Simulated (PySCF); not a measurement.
Job file and geometry (Å, from GFN2-xTB) of an NMR shielding run on SMILES [SiH3][CH2][Ge@@H]([CH2]C)[Cl], C3H11ClGeSi, GIAO PBE0/pcSseg-1 NMR shielding, non-relativistic, gas phase (PySCF); density fitting, a coarse starting grid and PySCF grid level 2 are the driver's defaults:

```
$ OMP_NUM_THREADS=1 python probes_run.py task.json out

{"job": {"kind": "nmr", "xc": "PBE0", "basis": "pcSseg-1"}, "charge": 0, "multiplicity": 1}
C     -2.780387     0.082323    -0.242674
C     -1.341583     0.533253    -0.032113
Ge    -0.094850    -0.993494     0.299806
Cl    -0.019749    -2.167301    -1.464225
C      1.762764    -0.474589     0.789831
Si     2.533218     0.811745    -0.376240
H     -3.434006     0.938029    -0.406622
H     -2.850189    -0.574750    -1.107799
H     -3.141531    -0.464349     0.627364
H     -0.990249     1.077612    -0.910324
H     -1.288205     1.219509     0.813629
H     -0.679582    -1.935579     1.365644
H      2.372636    -1.377025     0.800950
H      1.745751    -0.090777     1.808305
H      1.767194     2.059783    -0.283636
H      3.911626     1.050030     0.060794
H      2.520145     0.317610    -1.752600
```

Q: Write the output of this run.

A: 
```
coarse grid: 62880 points
cycle   1  E = -2946.6350429749  dE = -5.014e-01  |g| = 9.744e-01  |ddm| = 3.640e+00
cycle   2  E = -2946.5858598353  dE =  4.918e-02  |g| = 1.071e+00  |ddm| = 1.235e+00
cycle   3  E = -2946.7329272299  dE = -1.471e-01  |g| = 8.289e-02  |ddm| = 7.762e-01
cycle   4  E = -2946.7341017898  dE = -1.175e-03  |g| = 2.011e-02  |ddm| = 9.562e-02
cycle   5  E = -2946.7342115362  dE = -1.097e-04  |g| = 3.651e-03  |ddm| = 2.627e-02
cycle   6  E = -2946.7342140935  dE = -2.557e-06  |g| = 1.473e-03  |ddm| = 3.895e-03
final grid: 129432 points
cycle   7  E = -2946.7342505596  dE =  2.639e-07  |g| = 1.844e-03  |ddm| = 3.544e-03
cycle   8  E = -2946.7342498456  dE =  7.141e-07  |g| = 2.479e-03  |ddm| = 3.941e-03
cycle   9  E = -2946.7342514672  dE = -1.622e-06  |g| = 1.764e-04  |ddm| = 2.289e-03
cycle  10  E = -2946.7342514737  dE = -6.437e-09  |g| = 2.268e-05  |ddm| = 1.569e-04
cycle  11  E = -2946.7342514738  dE = -1.055e-10  |g| = 3.304e-06  |ddm| = 1.811e-05
converged SCF energy = -2946.7342514738

GIAO shielding tensors (ppm)
atom      isotropic    diamagn.    paramagn.     s11        s22        s33       span
  0 C      176.054     244.991     -68.937    166.708    173.145    188.308     21.599
  1 C      168.565     251.958     -83.393    158.929    168.378    178.388     19.459
  2 Ge    1269.547    2757.476   -1487.928   1156.625   1316.716   1335.301    178.677
  3 Cl    1014.569    1150.452    -135.883    989.897   1017.428   1036.383     46.486
  4 C      186.850     255.896     -69.046    169.080    190.307    201.162     32.082
  5 Si     426.934     879.466    -452.532    406.454    411.222    463.126     56.672
  6 H       30.225      27.415       2.810     24.758     27.202     38.715     13.957
  7 H       30.288      29.034       1.254     24.402     30.641     35.822     11.420
  8 H       30.637      28.838       1.800     25.566     28.922     37.424     11.858
  9 H       30.402      33.185      -2.782     25.005     30.522     35.680     10.676
 10 H       30.728      32.970      -2.242     24.607     30.197     37.381     12.775
 11 H       25.992      29.644      -3.651     19.759     20.857     37.362     17.603
 12 H       31.253      30.337       0.916     25.781     28.842     39.137     13.356
 13 H       31.605      31.959      -0.355     26.058     28.535     40.222     14.164
 14 H       27.815      29.921      -2.106     23.523     27.315     32.608      9.085
 15 H       27.593      28.239      -0.645     23.661     24.898     34.221     10.560
 16 H       27.602      29.315      -1.713     23.312     27.454     32.040      8.728
```

Relativistic effects, spin–orbit coupling among them, are left out; they matter for Ge and for the light atoms bonded to it.

Size and cost of the density-fitted run: 195 basis functions, 49 s wall time on 1 thread of an Arm Neoverse V1, shared host; peak memory 1 GiB.
